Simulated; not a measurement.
Reactions of C₃H₈SSi, SMILES `C=CSC[SiH3]`.

Computed with an electronic-structure code on PBE0-D4/def2-TZVP structures; ΔE is electronic, products minus reactants. CCSD(T)/CBS is the MP2 limit (def2-TZVPP, def2-QZVPP) plus CCSD(T) − MP2 in def2-TZVPP, frozen cores. This one scheme is used for every species. DFT in def2-TZVPP. B3LYP here is the variant with VWN-RPA as its local correlation; programs differ in this. For Ge, Se outer-core shells are correlated without core-valence functions, which leaves a few kJ/mol of doubt a bond. Scalar relativity is left out up to krypton. Each species was taken in one conformer, which may not be the lowest.

| reaction | B3LYP-D4 (eV) | CCSD(T)/CBS(def2) (eV) |
| --- | --- | --- |
| `C=CSC[SiH3]` + H₂ → `C[SiH3]` + `C=CS` | -0.72 | -0.71 |
| `C=CSC[SiH3]` + `OC1[SiH2]S1` → `[SiH3]OC1[SiH2]S1` + `C=CSC` | -0.92 | -0.89 |
| `C=CSC[SiH3]` + `CCB(O)O` → `CCB(O)O[SiH3]` + `C=CSC` | -1.00 | -0.97 |
| `C=CSC[SiH3]` + `[OH][Al]([O][SiH3])[O][SiH3]` → `[SiH3][O][Al]([O][SiH3])[O][SiH3]` + `C=CSC` | -1.21 | -1.17 |
| `C=CSC[SiH3]` + `OBN[SiH3]` → `OBN([SiH3])[SiH3]` + `C=CSC` | -0.55 | -0.56 |
| `C=CSC[SiH3]` + `[GeH3][SeH]` → `[SiH3][Se][GeH3]` + `C=CSC` | -0.73 | -0.77 |
| `C=CSC[SiH3]` + H–F → `FC[SiH3]` + `C=CS` | 0.59 | 0.76 |
| `C=CSC[SiH3]` + `[NH2][GeH3]` → `C=C[NH][GeH3]` + `[SiH3]CS` | 0.02 | 0.07 |
| `C=CSC[SiH3]` + CH₄ → `C=CSCC` + SiH₄ | 0.35 | 0.34 |
| `C=CSC[SiH3]` + `N[SiH](O)F` → `O[SiH](F)N[SiH3]` + `C=CSC` | -0.61 | -0.60 |

Largest T1 diagnostic: 0.014, for `[SiH3]OC1[SiH2]S1`.

Wall times of runs on species here (2 to 16 atoms): PBE0-D4/def2-TZVPP single point (25 runs), 0.05 to 22 s each on 2 to 8 threads, plus one NVIDIA H100 GPU for 3 of the runs; PBE0-D4/def2-TZVP vibrational analysis (19 runs), 0.15 s to 4.5 min each on 2 to 8 threads, plus one NVIDIA H100 GPU for one of the runs. They ran on various AMD EPYC, Arm Neoverse and Intel Xeon processors (where recorded). Some hosts and some GPUs were shared, so the times are rough. The program was a development build.
